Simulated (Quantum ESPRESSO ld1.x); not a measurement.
Results of a calculation; reference values are marked as such.
Question: The aim is neutral francium in [Rn] 7s1. What will ld1.x (Quantum ESPRESSO 7.5) do with this input?

```
 &input
    iswitch=1,
    rel=1,
    lsd=1,
    dft='SLA-VWN',
    config='[Rn] 7s1',
    atom='Jo',
    prefix='ld1',
    max_out_wfc=37,
    file_charge='ld1.rho',
 /
```

Answer: Crashed. The symbol names no element; the program warns, takes a nuclear charge of zero and dies without a result.

Output (excerpt):

```
     Program LD1 v.7.5 starts

WARNING: Atom Jo not found
```

Run on one thread of a shared host, so times are rough (Intel(R) Xeon(R) Processor @ 2.60GHz): 0.54 s of CPU time, 0.56 s wall.
